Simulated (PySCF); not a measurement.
A PySCF script (with the pyscf-properties extension) for the NMR shieldings of SMILES [SiH3][Se][C@H](C(C)=O)O[SiH2]O, C3H10O3SeSi2, on a GFN2-xTB geometry:

```python
import basis_set_exchange as bse
import numpy as np
from pyscf import gto, dft
from pyscf.prop import nmr

atoms = """
C    -3.006262    0.259343   -0.275700
C    -1.655088   -0.385489   -0.280343
O    -1.463891   -1.559292   -0.067237
C    -0.482863    0.501570   -0.568279
O     0.655475   -0.154919   -0.841412
Si    0.943043   -1.774945   -0.600863
O     2.472764   -1.880428   -1.144294
Se   -0.285104    1.564012    1.161938
Si    1.996250    1.677226    1.038158
H    -3.692135   -0.314630    0.341958
H    -3.382992    0.263980   -1.298509
H    -2.946527    1.287378    0.076443
H    -0.697820    1.262881   -1.328081
H     0.267883   -2.623001   -1.561490
H     0.916733   -2.099740    0.819881
H     3.117160   -1.195792   -0.989520
H     2.566537    0.366335    1.327482
H     2.352151    2.164818   -0.290526
H     2.314883    2.649943    2.077680
"""
names = dict.fromkeys(["C", "O", "Si", "Se", "H"], "pcSseg-1")
basis = {el: gto.basis.parse(bse.get_basis(n, elements=[el], fmt="nwchem")) for el, n in names.items()}
mol = gto.M(atom=atoms, basis=basis, charge=0, verbose=0)
mf = dft.RKS(mol, xc="PBE0")
mf.grids.level = 2
mf.grids.alignment = dft.numint.BLKSIZE   # the property module wants whole blocks of grid points
mf.conv_tol = 1e-9
mf.kernel()

calc = nmr.RKS(mf)   # GIAO
C = mf.mo_coeff
Co = C[:, mf.mo_occ > 0]
resp = mf.gen_response(singlet=True, hermi=2)
def vind(x):   # induced exchange potential for any number of trial vectors
    d = np.einsum("pi,xij,qj->xpq", C, 2 * x.reshape(-1, C.shape[1], Co.shape[1]), Co, optimize=True)
    return np.einsum("xpq,pi,qj->xij", resp(d - d.transpose(0, 2, 1)), C, Co, optimize=True).ravel()
mo1, _ = nmr.rhf.solve_mo1(calc, with_cphf=vind)
sigma = calc.kernel(mo1)
for i, s in enumerate(sigma):   # ppm
    w = np.linalg.eigvalsh((s + s.T) / 2)
    print("%2d %-2s iso %8.1f  s11 %8.1f  s22 %8.1f  s33 %8.1f" % (i, mol.atom_pure_symbol(i), w.mean(), *w))
```

Q: What are the results?

A: 
```
 0 C  iso    161.3  s11    142.7  s22    151.6  s33    189.5
 1 C  iso    -24.2  s11   -111.4  s22    -61.4  s33    100.1
 2 O  iso   -245.7  s11   -708.7  s22   -369.7  s33    341.2
 3 C  iso    104.8  s11     62.7  s22    100.6  s33    151.0
 4 O  iso    267.9  s11    239.1  s22    269.0  s33    295.7
 5 Si iso    391.8  s11    382.2  s22    392.3  s33    400.8
 6 O  iso    285.3  s11    245.3  s22    291.2  s33    319.6
 7 Se iso   1686.8  s11    950.6  s22   1445.5  s33   2664.3
 8 Si iso    414.1  s11    370.3  s22    422.8  s33    449.1
 9 H  iso     29.4  s11     26.0  s22     26.9  s33     35.3
10 H  iso     29.7  s11     26.1  s22     27.3  s33     35.8
11 H  iso     29.2  s11     23.9  s22     30.7  s33     32.9
12 H  iso     25.2  s11     19.1  s22     26.0  s33     30.6
13 H  iso     26.8  s11     21.6  s22     26.4  s33     32.4
14 H  iso     26.3  s11     23.0  s22     25.6  s33     30.3
15 H  iso     30.2  s11     21.5  s22     27.5  s33     41.7
16 H  iso     27.3  s11     22.8  s22     26.3  s33     32.8
17 H  iso     26.9  s11     23.5  s22     24.5  s33     32.7
18 H  iso     27.1  s11     23.1  s22     24.5  s33     33.7
```

These numbers come from an equivalent density-fitted implementation of the same equations, which agrees with the script to about 0.01 ppm for H and up to a few tenths of a ppm for heavy atoms, so last digits may differ.

Relativistic effects, spin–orbit coupling among them, are left out; they matter for Se and for the light atoms bonded to it.

Size and cost of the density-fitted run: 241 basis functions, 3.1 min wall time (2.6 min CPU) on 1 thread of an Intel Xeon, shared host; peak memory 1.1 GiB.
